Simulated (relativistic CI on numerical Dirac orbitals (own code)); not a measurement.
Slater and spin-orbit integrals, Lr97+

These numbers are calculated, not measured: Dirac-Coulomb-Breit CI, KLI orbitals optimised for each configuration, model QED, unscaled Slater integrals (own radial code, finite nucleus).

Slater integrals F^k, G^k are unscaled and averaged over j, outside the closed core 1s2; ζ comes from projecting the Hamiltonian with its Breit term on Σ l·s of the shell.

- 2s2 2p2: F^2(2p,2p) = 2.0707e+06, ζ(2p) = 3.8659e+07 cm⁻¹; <r>(2p) = 0.04355, <r^2>(2p) = 0.002367 (bohr units).
- 2s 2p3: F^2(2p,2p) = 2.0702e+06, G^1(2s,2p) = 2.3513e+06, ζ(2p) = 3.8645e+07 cm⁻¹; <r>(2s) = 0.04581, <r^2>(2s) = 0.002555, <r>(2p) = 0.04357, <r^2>(2p) = 0.002369 (bohr units).
- 2p4: F^2(2p,2p) = 2.0687e+06, ζ(2p) = 3.8632e+07 cm⁻¹; <r>(2p) = 0.0436, <r^2>(2p) = 0.002373 (bohr units).

Averages of the first 10 configurations, taken without configuration mixing, which lowers the lowest level and can move excited configurations by several eV; other configurations of the list can lie among them:

```json
{"Configuration": "2s2 2p2", "Parity": "even", "States": "15", "Average energy above the lowest level (eV)": "9521.7"}
{"Configuration": "2s 2p3", "Parity": "odd", "States": "40", "Average energy above the lowest level (eV)": "14844.9"}
{"Configuration": "2p4", "Parity": "even", "States": "15", "Average energy above the lowest level (eV)": "20268.3"}
{"Configuration": "2s2 2p 3s", "Parity": "odd", "States": "12", "Average energy above the lowest level (eV)": "28753.1"}
{"Configuration": "2s2 2p 3p", "Parity": "even", "States": "36", "Average energy above the lowest level (eV)": "30332.5"}
{"Configuration": "2s2 2p 3d", "Parity": "odd", "States": "60", "Average energy above the lowest level (eV)": "31427.4"}
{"Configuration": "2p3 3s", "Parity": "odd", "States": "40", "Average energy above the lowest level (eV)": "39421.0"}
{"Configuration": "2p3 3p", "Parity": "even", "States": "120", "Average energy above the lowest level (eV)": "40976.0"}
{"Configuration": "2p3 3d", "Parity": "odd", "States": "200", "Average energy above the lowest level (eV)": "42073.6"}
{"Configuration": "2s 2p2 3s", "Parity": "even", "States": "60", "Average energy above the lowest level (eV)": "34036.7"}
```

Timing: the run behind this took 1.1 s (wall time) on one thread (processor not recorded).
